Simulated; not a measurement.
Values are calculated unless marked as measured or tabulated.
Species: Rf4+. Configuration: [Rn] 5f14.

Level of theory: scalar-relativistic Kohn-Sham, LDA (Slater exchange, VWN5 correlation), spin-unpolarised, spherical densities, point nucleus (a radial shooting solver on a logarithmic mesh with Libxc functionals).

Energy parts (hartree):
part                        energy
total                  -38503.4976
kinetic                 48563.0092
electron-nucleus      -100381.2628
Hartree                 13888.9082
exchange-correlation     -574.1522

Orbitals (lengths in bohr, moments of r in powers of bohr; r(90%) holds 90 % of the orbital's charge):
orbital  occ.  eigenvalue (hartree)   <1/r>  r(90%)      <r^2>
1s          2             -5815.234   158.2  0.0211  0.0001799
2s          2             -1143.918   37.26  0.0740   0.002646
2p          6             -898.2585   28.35  0.0752   0.002578
3s          2             -300.7202   13.48   0.180    0.01707
3p          6             -234.4631   11.04   0.194    0.01951
3d         10             -188.4413   10.07   0.184    0.01646
4s          2             -82.97181   5.903   0.373    0.07693
4p          6             -61.49457   4.960   0.415    0.09400
4d         10             -43.96638   4.464   0.438     0.1014
4f         14             -26.69070   4.122   0.436    0.09412
5s          2             -20.78030   2.760   0.737     0.3068
5p          6             -13.79191   2.306   0.851     0.4037
5d         10              -7.65947   1.944   0.997     0.5377
6s          2              -4.29807   1.181    1.61      1.432
6p          6              -2.64223  0.9085    2.04      2.269
5f         14              -2.07742   1.415    1.46      1.035

The highest occupied level is 5f at -56.530 eV. Summed over all electrons, <r^2> = 42.76 bohr^2, which gives a Langevin (diamagnetic) susceptibility term of -33.9 x 10^-6 cm^3/mol.

Run on one thread of a shared host, so times are rough (Arm Neoverse N1): 0.26 s of CPU time, 0.26 s wall, 15 iterations on 2516 mesh points.
